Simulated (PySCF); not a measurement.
Basis and Hamiltonian dependence of the ionisation energy of At

At [Xe] 4f14 5d10 6s2 6p5 (2P) → At⁺ [Xe] 4f14 5d10 6s2 6p4 (3P). Calculated with PySCF 2.14 from differences of total energies of unrestricted determinants, without spin-orbit coupling. Values in eV.

| basis | Hamiltonian | functions | UHF | PBE | PBE0 | MP2 (valence) | CCSD(T) (valence) | CCSD(T) (valence and next inner shell) |
| --- | --- | --- | --- | --- | --- | --- | --- | --- |
| cc-pVTZ-PP with ECP60MDF | ECP | 39 | 9.036 | n/a | 10.010 | 9.712 | 9.776 | n/a |
| aug-cc-pVTZ-PP with ECP60MDF | ECP | 55 | 8.984 | 9.953 | 9.966 | 9.695 | 9.766 | n/a |
| def2-TZVPPD with the def2 core potential (60 electrons) | ECP | 59 | 8.975 | 9.949 | 9.961 | 9.656 | 9.723 | 9.791 |
| aug-cc-pVTZ-PP with one added diffuse shell each of d, f type with ECP60MDF | ECP | 67 | 8.985 | 9.953 | 9.966 | 9.696 | 9.767 | n/a |
| x2c-TZVPPall | spin-free X2C | 83 | 8.989 | 9.960 | 9.978 | 9.666 | 9.730 | 9.795 |
| aug-cc-pVTZ-DK3 | spin-free X2C | 84 | 8.985 | 9.954 | 9.967 | 9.693 | 9.765 | n/a |
| def2-QZVPPD with the def2 core potential (60 electrons) | ECP | 91 | 8.972 | 9.947 | 9.958 | 9.772 | 9.861 | n/a |
| ANO-RCC-VTZP | spin-free X2C | 93 | 9.001 | 9.975 | 9.986 | 9.752 | 9.836 | 9.943 |
| aug-cc-pwCVTZ-PP with ECP60MDF | ECP | 96 | 8.972 | 9.949 | 9.959 | 9.701 | 9.774 | n/a |
| x2c-TZVPPall with one added diffuse shell each of s, p, d, f type | spin-free X2C | 99 | 9.001 | 9.974 | 9.986 | 9.695 | 9.767 | n/a |
| aug-cc-pwCVTZ-DK3 | spin-free X2C | 125 | 8.980 | 9.956 | 9.968 | 9.708 | 9.781 | n/a |
| aug-cc-pwCVTZ-DK3 with one added diffuse shell each of s, d, f type | spin-free X2C | 138 | 8.980 | 9.956 | 9.968 | 9.709 | n/a | n/a |
| aug-cc-pV5Z-PP with ECP60MDF | ECP | 139 | 8.972 | 9.949 | 9.960 | 9.836 | n/a | n/a |
| x2c-QZVPPall | spin-free X2C | 142 | 8.981 | 9.955 | 9.967 | 9.776 | n/a | n/a |

Frozen in the all-electron rows: valence and next inner shell: [Kr] 4d10 4f14; valence: [Xe] 4f14 5d10; with a core potential, the same shells as far as they lie outside it.

Spin-orbit coupling is strong in these open shells (close to jj coupling), so the scalar numbers refer to model states.

Between the lowest levels the reference is 9.318 eV (measured; NIST Atomic Spectra Database, ionization energies); it includes spin-orbit coupling, which these numbers lack.
